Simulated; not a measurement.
Bh15+, configuration [Rn] 5f6 (the NIST ground configuration).

Method: Dirac Kohn-Sham, PBE, spin-unpolarised, spherical densities, point nucleus; open shells are shared between the two j in proportion to 2j + 1; computed with a radial shooting solver on a logarithmic mesh with Libxc functionals.

Energy parts (hartree):
part                        energy
total                  -41810.2721
kinetic                 57824.6220
electron-nucleus      -113027.4758
Hartree                 14021.0272
exchange-correlation     -628.4455

Orbitals (lengths in bohr, moments of r in powers of bohr; r(90%) holds 90 % of the orbital's charge):
orbital     occ.  eigenvalue (hartree)      <r^2>  r(90%)
1s1/2          2             -6265.292  0.0001634  0.0201
2s1/2          2             -1254.776   0.002346  0.0703
2p1/2          2             -1214.262   0.001552  0.0600
2p3/2          4             -904.8697   0.002706  0.0767
3s1/2          2             -340.3525    0.01541   0.171
3p1/2          2             -322.3157    0.01362   0.164
3p3/2          4             -248.2419    0.01962   0.195
3d3/2          4             -222.1969    0.01443   0.173
3d5/2          6             -208.8919    0.01597   0.181
4s1/2          2             -102.9942    0.06954   0.355
4p1/2          2             -94.60544    0.06816   0.355
4p3/2          4             -73.84133    0.09271   0.412
4d3/2          4             -61.36468    0.08875   0.410
4d5/2          6             -57.86580    0.09587   0.425
4f5/2          6             -41.47965    0.08345   0.410
4f7/2          8             -40.46743    0.08660   0.417
5s1/2          2             -33.89696     0.2704   0.691
5p1/2          2             -30.28772     0.2832   0.711
5p3/2          4             -24.39373     0.3771   0.819
5d3/2          4             -19.22769     0.4241   0.879
5d5/2          6             -18.33387     0.4553   0.910
5f5/2    2.57143             -12.18556     0.5843    1.05
5f7/2    3.42857             -11.98517     0.6030    1.07
6s1/2          2             -13.53757     0.9899    1.31
6p1/2          2             -12.13566      1.091    1.38
6p3/2          4             -10.48610      1.409    1.56

The highest occupied level is 6p3/2 at -285.34 eV. Summed over all electrons, <r^2> = 23.49 bohr^2, which gives a Langevin (diamagnetic) susceptibility term of -18.6 x 10^-6 cm^3/mol.

The calculation behind this needed 0.23 s on one thread (processor not recorded).
